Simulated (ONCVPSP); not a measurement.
What one change does to a pseudopotential (Po, ONCV)

| Property | Result |
| --- | --- |
| Element | polonium (Po) |
| Generator | ONCVPSP 4.0.1 |
| Type | optimised norm-conserving Vanderbilt (ONCV) |
| Functional | PBE |
| Relativity | fully relativistic |
| Frozen core | [Kr] 4d10 4f14 |
| Valence charge | 24 |
| Reference configuration | 5s2 5p6 5d10 6s1.75 6p4.25 |
| Partial waves | 5s+6s: rc 1.40 bohr, ncon 4, nbas 8, qcut 9.2 1/bohr, 2 projectors; 5p+6p: rc 1.55 bohr, ncon 4, nbas 7, qcut 8.3 1/bohr, 3 projectors, debl 3.2 Ha; 5d: rc 1.20 bohr, ncon 5, nbas 9, qcut 9 1/bohr, 2 projectors, debl 4 Ha |
| Local potential | polynomial inside 1.10 bohr (lpopt 5, dvloc0 2 Ha) |
| Core correction | Teter function, fcfact 4.75, rcfact 1.6 |

Open shells are filled in proportion to 2j + 1.

Change: s: qcut 11.1.

Cutoffs: the cutoffs (Ha) at which the residual kinetic energy of the hardest occupied pseudo-wave falls to 1 and 0.1 mHa per electron; they do not see the model core or the augmentation charge, which bear on the density cutoff. Errors are all-electron minus pseudo energies relative to the spin-unpolarised reference configuration.

What does the change do?

The potential gets harder (32 Ha and 146 Ha → 39 Ha and 146 Ha); of the 4 tests that both files solve, the error grows in 1 and shrinks in 0 by more than 15 % and 0.3 meV (median size 0.2 → 0.2 meV); neither file shows a bound ghost. The waves are optimised to have the least kinetic energy above qcut, so the cutoff follows it (qcut²/2 in Ha).

```tsv
quantity	base	changed
cutoff, loose	32 Ha	39 Ha
cutoff, tight	146 Ha	146 Ha
loose cutoff by channel	s 32 Ha, p 24 Ha, d 28 Ha	s 39 Ha, p 24 Ha, d 28 Ha
bound ghosts	none	none
GHOST(+) flags under 300 eV	s at 279.9 eV	none
error for 5s2 5p6 5d10 6s2 6p4, meV [ΔE -2.76 eV]	-0.1	-0.1
error for 5s2 5p6 5d10 6s2 6p3, meV [ΔE 6.62 eV]	+0.2	+0.2
error for 5s2 5p6 5d10 6s2 6p2, meV [ΔE 23.82 eV]	+0.1	-0.2
error for 5s2 5p6 5d10 6s2 6p0, meV [ΔE 84.45 eV]	-8.4	-10
s: phases at 1.42 bohr within 0.05 rad from the reference energy up to (Ha; the scan ends near 5)	to the end of the scan	to the end of the scan
p3/2: phases at 1.57 bohr within 0.05 rad from the reference energy up to (Ha; the scan ends near 5)	to the end of the scan	to the end of the scan
p1/2: phases at 1.57 bohr within 0.05 rad from the reference energy up to (Ha; the scan ends near 5)	to the end of the scan	to the end of the scan
d5/2: phases at 1.22 bohr within 0.05 rad from the reference energy up to (Ha; the scan ends near 5)	to the end of the scan	to the end of the scan
d3/2: phases at 1.22 bohr within 0.05 rad from the reference energy up to (Ha; the scan ends near 5)	to the end of the scan	to the end of the scan
rms error of d²Exc/dni dnj with the model core, mHa	2.20	2.20
```

The phases are scanned on a grid, which can step over a narrow ghost, so a range of agreement may be shorter than given.

Two timed runs behind this took 8.2 s of wall time each, on one thread (processor not recorded).
